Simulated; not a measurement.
Species: neutral seaborgium. Configuration: [Rn] 5f14 6d3 7s2 7p1 (not the ground configuration). Method: scalar-relativistic Kohn-Sham, PBEsol, spin-polarised, spherical densities, point nucleus; open shells are filled with parallel spins first (spin-orbit coupling, left out, can overturn this in heavy ions); computed with a radial shooting solver on a logarithmic mesh with Libxc functionals.

Radial electron density D(r) = 4 pi r^2 rho(r):

r (bohr)  D(r) (e/bohr)   spin D(r)
0.002478          113.9  -0.0000956
0.003468          140.0   -0.000102
0.004814          158.2  -0.0000870
0.006683          161.9  -0.0000363
0.009352          150.2   0.0000816
0.01298           138.1    0.000402
0.01817           151.9     0.00168
0.02522           194.5     0.00654
0.03529           217.8      0.0219
0.04899           186.7      0.0527
0.068             177.9      0.0784
0.09516           215.1      0.0392
0.1321            173.3     -0.0172
0.1848            147.0      0.0837
0.2566            158.5      0.0919
0.3591            82.65      0.0176
0.4985            63.17       0.276
0.692             52.90      0.0199
0.9683            28.32       0.213
1.344             13.80        1.35
1.881             5.318        1.69
2.611             2.375        1.15
3.654             1.040       0.566
5.072            0.3156       0.221
7.041           0.06284      0.0560
9.853          0.006989     0.00687
13.68         0.0003086    0.000308

D(r) has 5 maxima, at r = 0.00612, 0.0339, 0.0983, 0.233, 0.536 bohr, and minima at 0.0135, 0.0603, 0.168, 0.456 bohr, inside which lie 1.79, 10.61, 30.24, 63.07 electrons.

The run behind this took 0.5 s of wall time on one thread (processor not recorded).
